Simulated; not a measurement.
NbCp2Me(CH2) (C₁₂H₁₅Nb), relaxed as a singlet with RKS PBE-D4/def2-SVP, starting from the GFN2-xTB geometry. Force threshold 0.03 eV/Å.

In the def2 sets Nb takes a core potential; there is no spin–orbit coupling. The restricted singlet is unstable towards broken spin symmetry in Hartree–Fock (as tested in another run); at PBE-D4/def2-SVP this wasn't settled.

Start:

```xyz
28

Nb    0.353   -0.037   -0.087
C    -1.146    1.984   -0.373
C    -1.866    0.959   -1.010
C    -1.141    0.548   -2.137
C     0.047    1.317   -2.202
C     0.038    2.215   -1.105
H    -1.503    2.591    0.449
H    -2.855    0.614   -0.738
H    -1.479   -0.147   -2.893
H     0.735    1.345   -3.037
H     0.724    3.039   -0.958
C     0.723   -1.447    1.934
C    -0.664   -1.585    1.663
C    -1.282   -0.355    1.921
C    -0.296    0.556    2.339
C     0.942   -0.115    2.369
H     1.436   -2.260    2.009
H    -1.168   -2.514    1.435
H    -2.345   -0.161    1.885
H    -0.470    1.558    2.710
H     1.864    0.270    2.785
C     0.295   -1.986   -1.259
H     0.880   -2.788   -0.802
H     0.655   -1.898   -2.287
H    -0.741   -2.340   -1.313
C     2.331    0.166   -0.375
H     3.118   -0.239    0.268
H     2.816    0.708   -1.191
```

| step | energy (eV) | largest force component (eV/Å) | SCF passes |
| --- | --- | --- | --- |
| 1 | -14214.1767 | 0.967 | 26 |
| 2 | -14214.8030 | 0.423 | 29 |
| 3 (rejected) | -14214.7847 | 1.796 | 23 |
| 4 | -14214.8646 | 0.267 | 22 |
| 5 | -14214.8954 | 0.257 | 22 |
| 6 (rejected) | -14214.8522 | 1.169 | 23 |
| 7 | -14214.9124 | 0.108 | 22 |
| 8 | -14214.9200 | 0.027 | 22 |
| 9 | -14214.9229 | 0.076 | 22 |
| 10 | -14214.9232 | 0.064 | 23 |
| 11 | -14214.9247 | 0.058 | 24 |
| 12 (rejected) | -14214.9246 | 0.087 | 23 |
| 13 | -14214.9253 | 0.029 | 24 |

Force components are those of the run's own axes.

End:

```xyz
28

Nb    0.1630    0.0214   -0.0177
C    -0.9837    2.1084   -0.3729
C    -1.8182    1.0981   -0.9557
C    -1.1197    0.5349   -2.0556
C     0.1485    1.1855   -2.1570
C     0.2254    2.1772   -1.1287
H    -1.2449    2.7459    0.4796
H    -2.8123    0.7981   -0.6023
H    -1.4844   -0.2674   -2.7052
H     0.9245    0.9602   -2.8966
H     1.0574    2.8661   -0.9509
C     0.8852   -1.3501    1.8600
C    -0.4705   -1.7240    1.5969
C    -1.2949   -0.5961    1.8460
C    -0.4510    0.4844    2.2673
C     0.8952    0.0107    2.2987
H     1.7607   -1.9980    1.7434
H    -0.8115   -2.7055    1.2520
H    -2.3830   -0.5507    1.7158
H    -0.7830    1.4879    2.5570
H     1.7726    0.5900    2.6033
C     0.0376   -1.9173   -1.2010
H     0.6827   -2.6881   -0.7352
H     0.4182   -1.7618   -2.2297
H    -0.9950   -2.3255   -1.2707
C     2.1440    0.2167   -0.2712
H     2.9096   -0.1808    0.4246
H     2.6276    0.7799   -1.0940
```

By distances, no bond broke or formed. The bond that changes most is Nb1–C15, from 2.58 to 2.41 Å (atoms count from 1).

The force fell under the threshold at step 8, but the optimiser went on and released 0.005 eV more. No frequencies were taken in this run, so the end may be a saddle point.

Run time 49 s (2 threads of AMD EPYC 7R13 on a shared host and a share (18 GiB) of an NVIDIA H100 80GB HBM3), peak host memory 0.93 GiB.
